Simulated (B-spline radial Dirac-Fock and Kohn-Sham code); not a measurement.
## Core and valence levels of Lr¹⁷⁺

System: the Lr¹⁷⁺ ion, configuration [Xe] 4f14 5d10 5f6 6s2; nuclear rms radius 5.9465 fm (A = 266).

Model: Dirac-Fock (average of configuration) total-energy differences with a finite nucleus, the Breit interaction including its frequency dependence, and self-energy and vacuum-polarisation corrections. Program: a B-spline atomic structure program. No correlation. Energies are counted from the vacuum level.

All terms are in eV, carry their sign (relaxation lowers the binding energy) and add up to the binding energy; ⟨r⟩ is the mean radius of the orbital in the initial state.

```
  subshell  −ε (Koopmans)  relaxation    Gaunt  retardation      QED  binding energy  ⟨r⟩ (bohr)
    K (1s)       154549.7     -109.45  -796.17        77.57  -385.75        153335.9       0.011
   L1 (2s)        30697.4      -62.33  -103.76         8.52   -69.02         30470.8       0.047
L2 (2p1/2)        29718.3      -69.22  -172.74        14.53    -9.81         29481.0       0.037
L3 (2p3/2)        22882.4      -60.29  -101.73        25.94    -9.90         22736.4       0.049
   M1 (3s)         8382.9      -33.00   -21.86         1.93   -16.06          8313.9       0.123
M2 (3p1/2)         7931.5      -34.97   -35.63         2.36    -2.77          7860.4       0.115
M3 (3p3/2)         6296.8      -30.14   -20.46         5.49    -2.80          6248.9       0.136
M4 (3d3/2)         5604.6      -34.29   -15.72         1.63     1.00          5557.2       0.117
M5 (3d5/2)         5300.3      -32.80   -11.19         1.77     0.30          5258.4       0.123
   N1 (4s)         2582.0      -13.28    -5.54         0.51    -4.44          2559.3       0.265
N2 (4p1/2)         2369.3      -13.61    -9.01         0.57    -0.66          2346.6       0.262
N3 (4p3/2)         1913.8      -11.23    -4.70         1.41    -0.70          1898.6       0.300
N4 (4d3/2)         1582.1      -11.75    -2.98         0.27     0.31          1568.0       0.293
N5 (4d5/2)         1502.3      -11.10    -1.85         0.32     0.13          1489.8       0.304
N6 (4f5/2)         1065.4      -12.42    -0.36        -0.09     0.32          1052.8       0.286
N7 (4f7/2)         1043.1      -12.07     0.16        -0.07     0.24          1031.4       0.291
   O1 (5s)          887.3       -3.58    -1.50         0.14    -1.23           881.1       0.534
O2 (5p1/2)          794.3       -3.46    -2.33         0.14    -0.15           788.5       0.548
O3 (5p3/2)          670.2       -2.55    -1.16         0.38    -0.17           666.7       0.620
O4 (5d3/2)          529.8       -2.26    -0.60         0.06     0.10           527.1       0.658
O5 (5d5/2)          510.4       -2.03    -0.34         0.07     0.05           508.2       0.681
 O6,7 (5f)          348.4       -1.40     0.08        -0.02     0.07           347.1       0.786
   P1 (6s)          377.4       -0.54    -0.46         0.04    -0.38           376.1       1.016
```

For the deepest level, K (1s), the Breit terms make up -0.469 % of the binding energy, QED -0.252 % and orbital relaxation -0.071 %.

Going to the tabulated ground configuration of the next ion removes an electron from O6,7 (5f), computed at 347.1 eV. NIST lists 374 ± 19 eV as the ionisation energy of this species (theoretical), +26.86 eV from the computed value. Where a p, d or f shell is open in either ion the computed value averages over both j values and all terms, while the table refers to the lowest levels; that difference holds spin-orbit splitting (largest in heavy or highly charged ions), term energies where several electrons share open shells, and correlation, and it can reach 10 % or more.
